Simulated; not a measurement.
Values are calculated unless marked as measured or tabulated.
Coherent X-ray form factor from a spherical all-electron density. Level of theory: Dirac Kohn-Sham, PBE, spin-unpolarised, spherical densities, finite nucleus; Fermi nuclear charge, rms radius of each element as measured or else 0.836 A^(1/3) + 0.57 fm (a radial shooting solver on a logarithmic mesh with Libxc functionals).

sin(theta)/lambda (1/angstrom)  f0 (electrons)
0.05                                    99.153
0.1                                     96.738
0.15                                    93.087
0.2                                     88.639
0.25                                    83.824
0.3                                     78.985
0.4                                     70.052
0.5                                     62.577
0.6                                     56.475
0.8                                     47.242
1                                       40.569
1.25                                    34.306
1.5                                     29.299
2                                       21.530

The species is in the configuration that NIST lists as its ground one. Which atom or ion scatters so?

Answer. The lawrencium ion Lr3+, [Rn] 5f14. Extrapolating in s^2 from the first two rows gives f0(0) = 100.0, near the electron count 100; among species with that count, the fall with angle is slower the higher Z, and the table is that of Z = 103; from so few rows the species is fixed only to a neighbour or two.

Time and hardware: the calculation behind this took 0.26 s on one thread (processor not recorded).
